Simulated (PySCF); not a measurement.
Finite-field polarisability of Zn²⁺ (zinc, charge +2)

[Ar] 3d10, closed-shell 1S. Computed with PySCF 2.14 in aug-cc-pVDZ-DK (7s6p4d2f, 59 functions), with the spin-free X2C one-electron Hamiltonian (Gaussian nucleus). Frozen: [Ar]. Energy changes in a uniform field (μhartree):

```
axis  F (au)        HF       MP2      CCSD   CCSD(T)
   x  0.0096  -100.840  -117.757  -111.955  -114.263
   x  0.0192  -403.477  -471.228  -447.998  -457.251
```

Derive α along x at CCSD(T) from the two fields.

With ΔE = −αF²/2 − γF⁴/24, α = −(16 ΔE(F) − ΔE(2F))/(6F²) = 2.479 bohr³.

And the mean polarisability at each level?

HF 2.188, MP2 2.555, CCSD 2.429, CCSD(T) 2.479 bohr³.

A double-zeta set is small for polarisabilities.
